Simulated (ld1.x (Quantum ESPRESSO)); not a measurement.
# Configuration tests for einsteinium (TM)

ld1.x (Quantum ESPRESSO) 7.5 input, shortened:

```
&input
   title='Es', zed=99., rel=1, dft='PBE', iswitch=3,
   config='[Rn] 5f11 6d0 7s2 7p0'
 /
 &inputp
   pseudotype=2, tm=.true., lloc=1,
   nlcc=.false.
 /
4
7S  1  0   2.00   0.00  2.75  2.75  0.0
6D  3  2   0.00   0.00  4.20  4.20  0.0
5F  4  3  11.00   0.00  0.85  0.85  0.0
6P  2  1   6.00   0.00  1.70  1.70  0.0
 &test
   configts(1)='5f11 6p6 6d0 7s2 7p0'
 /
```

Energies are relative to the spin-unpolarised reference configuration 5f11 6p6 6d0 7s2 7p0; without spin polarisation the order of configurations can differ from experiment.

```tsv
valence configuration	charge	ΔE all-electron (eV)	error AE − PS (meV)
5f11 6p6 6d0 7s1 7p0	+1	6.663	0.0
5f11 6p6 6d0 7s0 7p0	+2	19.143	-18
5f10 6p6 6d0 7s0 7p0	+3	45.491	+123
5f11 6p6 6d0 7s1.5 7p0	+0.5	2.650	-0.7
5f10 6p6 6d1 7s2 7p0	0	5.683	-26
```

What are ΔE and the potential's error for 5f9 6p6 6d0 7s0 7p0?

ΔE = 87.487 eV all-electron; the error (AE − PS) is +29 meV.

What are ΔE and the potential's error for 5f12 6p6 6d0 7s0 7p0?

ΔE = 6.653 eV all-electron; the error (AE − PS) is -230 meV.

Levels in the configuration 5f9 6p6 6d0 7s0 7p0:

```csv
level,all-electron (eV),pseudo (eV)
5f,-50.254,-50.560
6p,-66.531,-66.495
```

These tests converged, but a pseudo level misses the all-electron one widely, so the file describes the atom poorly there or has found another state: 5f9 6p6 6d0 7s0 7p0: empty 7p by 17.5 eV (a node warning on the way).

Cost: the run behind this took 2.7 s of wall time on one thread (processor not recorded).
